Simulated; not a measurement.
Program: an electronic-structure code. Geometries: PBE0-D4/def2-TZVP. ΔE: electronic, gas phase. CCSD(T)/CBS adds triple-zeta CCSD(T) − MP2 to the extrapolated MP2 energy (def2 sets, frozen cores). One conformer a species, not always the lowest.

`CC(Cl)BS` + `N[SiH](N)O` → `CC(Cl)BN` + `N[SiH](O)S`  (redistribution)

`CC(Cl)BS`:

Z-matrix (Å, degrees):
```
C
C 1 1.507
H 1 1.094 2 109.5
H 1 1.091 2 111.2 3 -119.5
H 1 1.092 2 111.6 3 120.2
Cl 2 1.816 1 110.1 3 -178.9
B 2 1.576 1 120.3 3 -64.4
H 2 1.092 1 110.5 3 66.2
S 7 1.773 2 125.8 1 -13.0
H 7 1.193 2 119.4 1 167.8
H 9 1.345 7 99.4 2 2.1
```

`N[SiH](N)O`:

Z-matrix (Å, degrees):
```
Si
N 1 1.706
O 1 1.648 2 119.3
N 1 1.713 2 104.7 3 119.0
H 1 1.482 2 106.1 3 -114.4
H 2 1.007 1 121.6 3 -73.1
H 2 1.006 1 120.9 3 78.5
H 3 0.959 1 116.3 2 67.1
H 4 1.007 1 119.8 2 -170.5
H 4 1.007 1 119.6 2 45.7
```

`CC(Cl)BN`:

Cartesian coordinates in Å:
```
C -1.371 -0.975 0.296
C 0.053 -0.492 0.444
Cl 1.196 -1.888 0.268
B 0.539 0.521 -0.670
N 1.223 1.679 -0.334
H -1.614 -1.742 1.034
H -2.058 -0.134 0.437
H -1.540 -1.386 -0.701
H 0.227 -0.124 1.459
H 0.312 0.288 -1.823
H 1.574 2.324 -1.021
H 1.458 1.930 0.612
```

`N[SiH](O)S`:

Cartesian coordinates in Å:
```
N -0.521 0.693 1.142
Si 0.110 0.123 -0.325
O -1.057 -0.126 -1.456
S 1.024 -1.787 -0.037
H -0.742 1.668 1.262
H -1.090 0.101 1.725
H 1.088 1.134 -0.796
H -0.788 -0.493 -2.300
H 1.976 -1.312 0.784
```

```json
{"species": "`CC(Cl)BS`", "MP2/CBS(def2) energy (Eh)": "-961.99475"}
{"species": "`N[SiH](N)O`", "MP2/CBS(def2) energy (Eh)": "-477.33918"}
{"species": "`CC(Cl)BN`", "MP2/CBS(def2) energy (Eh)": "-619.55905"}
{"species": "`N[SiH](O)S`", "MP2/CBS(def2) energy (Eh)": "-819.79048"}
```

**Question.** Work out ΔE.

**Answer.** ΔE = (-619.55905) + (-819.79048) − (-961.99475) − (-477.33918) = -0.01560 Eh = -0.42 eV. CCSD(T)/CBS gives -0.43 eV.

Largest T1 diagnostic among the species: 0.012.

In def2-TZVPP, CCSD(T) changes the Hartree–Fock value by +0.09 eV (the triples alone add +0.02 eV) and MP2 changes it by +0.10 eV.

Wall times of runs on species here (9 to 12 atoms): PBE0-D4/def2-TZVPP single point (4 runs), 2.6 to 4.2 s each; PBE0-D4/def2-TZVP relaxation (4 runs), 22 to 48 s each; CCSD(T)/def2-TZVPP single point (4 runs), 78 s to 2.7 min each; PBE0-D4/def2-TZVP vibrational analysis (3 runs), 2.4 to 2.8 min each. They ran on 2 to 4 threads of Arm Neoverse V1 or Intel Xeon Platinum 8375C (where recorded). Some hosts were shared, and the program was a development build.
